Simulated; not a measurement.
# What each rung costs, and what it gives

Saddle point of CH$_{6}$InNO, closed shell (CH₆InNO ([CH3][In]([NH2])[OH]) → CH₃InO ([CH3][In][O]) + NH₃ (still joined by a long In–N bond); bonds formed: N2–H4; bonds broken: O3–H4; bonds weakened to dative contacts: In1–N2), PBE0-D4/def2-TZVP structure:

| atom | x (Å) | y (Å) | z (Å) |
| --- | --- | --- | --- |
| In1 | -0.4121 | -0.2839 | -0.5639 |
| N2 | 1.4323 | -1.0337 | 0.5386 |
| O3 | 0.1075 | -1.9632 | -1.2949 |
| H4 | 1.0411 | -1.7944 | -0.3484 |
| C5 | -1.3625 | 1.5427 | -0.1137 |
| H6 | 1.3957 | -1.4096 | 1.4784 |
| H7 | 2.3554 | -0.6415 | 0.3974 |
| H8 | -2.3244 | 1.6088 | -0.6198 |
| H9 | -1.5085 | 1.6094 | 0.9643 |
| H10 | -0.7244 | 2.3652 | -0.4381 |

Barriers are electronic and count from the start structure reached by relaxing down the imaginary mode.

Basis: as named in each row; cores frozen in the correlated methods. Filled d shells of the heavier atoms are correlated. Core potentials replace the inner electrons of the atoms past krypton. The def2 sets are not built for correlating such inner shells, so the correlated values are less sure here. B3LYP uses VWN-RPA correlation. Extrapolation: Hartree–Fock as exp(−7.88 √X), correlation as X^−2.97.

Times are rough, for one single point on 4 threads of a shared host (Arm Neoverse V1).

The estimate by CCSD(T) at an estimated basis limit (MP2 extrapolated from triple and quadruple zeta, plus CCSD(T) − MP2 in triple zeta) is 160.5 kJ/mol.

| method | basis | time (s) | barrier (kJ/mol) | method less estimate |
| --- | --- | --- | --- | --- |
| SPW92 | def2-SVP | under 1 | 91.8 | -68.7 |
| PBE-D4 | def2-SVP | under 1 | 107.7 | -52.8 |
| PBE0-D4 | def2-SVP | under 1 | 140.7 | -19.8 |
| SPW92 | def2-TZVPP | 1 | 107.3 | -53.2 |
| PBE-D4 | def2-TZVPP | 2 | 122.4 | -38.1 |
| BLYP-D4 | def2-TZVPP | 2 | 128.7 | -31.8 |
| B3LYP-D4 | def2-TZVPP | 2 | 151.9 | -8.6 |
| BHLYP-D4 | def2-TZVPP | 2 | 184.5 | 24.0 |
| PBE0-D4 | def2-TZVPP | 2 | 151.7 | -8.8 |
| CAM-B3LYP-D4 | def2-TZVPP | 2 | 163.3 | 2.8 |
| r2SCAN-D4 | def2-TZVPP | 3 | 139.6 | -20.9 |
| r2SCAN0-D4 | def2-TZVPP | 4 | 161.8 | 1.3 |
| wB97M-V | def2-SVP | 4 | 155.2 | -5.3 |
| PBE-QIDH | def2-TZVPP | 5 | 160.9 | 0.4 |
| CCSD(T) | def2-SVP | 6 | 157.0 | -3.5 |
| B2PLYP | def2-TZVPP | 6 | 149.6 | -10.9 |
| RPA on PBE | def2-TZVPP | 6 | 150.0 | -10.6 |
| wB97X-V | def2-TZVPP | 6 | 168.5 | 8.0 |
| wB97M-V | def2-TZVPP | 7 | 167.0 | 6.5 |
| B97M-V | def2-TZVPP | 8 | 151.5 | -9.0 |
| MP2 | def2-QZVPP | 16 | 148.4 | -12.2 |
| CCSD(T) | def2-TZVPP | 130 | 158.9 | -1.6 |

All methods are single points on the PBE0-D4 structures.

No T1 diagnostic of these runs exceeds 0.025.

Labels in which every atom is bracketed show which atoms are joined, not bond orders.
